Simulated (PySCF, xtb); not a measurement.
C₅H₇F, SMILES C#CC[C@@H](C)F.

GFN2-xTB (xtb) at its own geometry gives an orbital gap of 6.91 eV and a dipole moment of 2.46 D.

Geometry optimised at PBE0-D3(BJ)/def2-SVP. The structure was generated by enumeration; whether it is a known compound was not checked. One conformer was computed; it need not be the lowest.

Q: What does M06-2X/def2-TZVP in PySCF give? (The exact figures need the calculation; the answer reports its results.)

A: gap 10.48 eV (levels -9.08 and 1.40 eV), dipole 1.95 D.
